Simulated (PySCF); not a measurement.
This PySCF input asks for the NMR shieldings of `C#C[C@H]([Se]CC)B(Cl)Cl`, C$_{5}$H$_{7}$BCl$_{2}$Se; the geometry comes from GFN2-xTB.

```python
import basis_set_exchange as bse
import numpy as np
from pyscf import gto, dft
from pyscf.prop import nmr

atoms = """
C    -2.184953    1.967812   -0.136388
C    -1.901259    0.957668    0.443398
C    -1.501279   -0.257490    1.090233
Se    0.355966    0.000307    1.925065
C     1.354938    0.672845    0.357928
C     2.228040   -0.382276   -0.291600
B    -1.315323   -1.531949    0.178349
Cl   -1.057802   -1.371824   -1.517631
Cl   -1.311010   -3.099297    0.883716
H    -2.474309    2.851714   -0.621085
H    -2.108750   -0.436436    1.982559
H     0.600331    1.063427   -0.326475
H     1.957878    1.501392    0.733088
H     2.955803   -0.769815    0.418608
H     2.763997    0.054677   -1.132574
H     1.630133   -1.211814   -0.660865
"""
names = dict.fromkeys(["C", "Se", "B", "Cl", "H"], "pcSseg-1")
basis = {el: gto.basis.parse(bse.get_basis(n, elements=[el], fmt="nwchem")) for el, n in names.items()}
mol = gto.M(atom=atoms, basis=basis, charge=0, verbose=0)
mf = dft.RKS(mol, xc="PBE0")
mf.grids.level = 2
mf.grids.alignment = dft.numint.BLKSIZE   # the property module wants whole blocks of grid points
mf.conv_tol = 1e-9
mf.kernel()

calc = nmr.RKS(mf)   # GIAO
C = mf.mo_coeff
Co = C[:, mf.mo_occ > 0]
resp = mf.gen_response(singlet=True, hermi=2)
def vind(x):   # induced exchange potential for any number of trial vectors
    d = np.einsum("pi,xij,qj->xpq", C, 2 * x.reshape(-1, C.shape[1], Co.shape[1]), Co, optimize=True)
    return np.einsum("xpq,pi,qj->xij", resp(d - d.transpose(0, 2, 1)), C, Co, optimize=True).ravel()
mo1, _ = nmr.rhf.solve_mo1(calc, with_cphf=vind)
sigma = calc.kernel(mo1)
for i, s in enumerate(sigma):   # ppm
    w = np.linalg.eigvalsh((s + s.T) / 2)
    print("%2d %-2s iso %8.1f  s11 %8.1f  s22 %8.1f  s33 %8.1f" % (i, mol.atom_pure_symbol(i), w.mean(), *w))
```

Task: What are the results?

Result: 
```
 0 C  iso    104.4  s11     33.3  s22     41.6  s33    238.3
 1 C  iso    101.5  s11     -3.1  s22     11.9  s33    295.7
 2 C  iso    153.4  s11    141.8  s22    155.4  s33    162.9
 3 Se iso   1213.9  s11    656.3  s22   1298.4  s33   1687.0
 4 C  iso    155.7  s11    141.8  s22    149.5  s33    175.9
 5 C  iso    165.8  s11    147.5  s22    163.9  s33    185.9
 6 B  iso     47.3  s11     17.2  s22     35.2  s33     89.6
 7 Cl iso    696.4  s11    429.3  s22    734.0  s33    925.8
 8 Cl iso    716.1  s11    473.3  s22    777.5  s33    897.6
 9 H  iso     29.7  s11     24.3  s22     24.5  s33     40.2
10 H  iso     28.6  s11     23.6  s22     26.2  s33     36.0
11 H  iso     28.7  s11     24.3  s22     28.7  s33     33.0
12 H  iso     29.0  s11     21.9  s22     27.7  s33     37.5
13 H  iso     30.3  s11     26.0  s22     28.1  s33     36.8
14 H  iso     30.3  s11     25.4  s22     26.6  s33     39.0
15 H  iso     30.1  s11     24.1  s22     31.7  s33     34.7
```

These numbers come from an equivalent density-fitted implementation of the same equations, which agrees with the script to about 0.01 ppm for H and up to a few tenths of a ppm for heavy atoms, so last digits may differ.

Relativistic effects, spin–orbit coupling among them, are left out; they matter for Se and for the light atoms bonded to it.

Size and cost of the density-fitted run: 226 basis functions, 79 s wall time on 1 thread of an Arm Neoverse V1, shared host; peak memory 1 GiB.
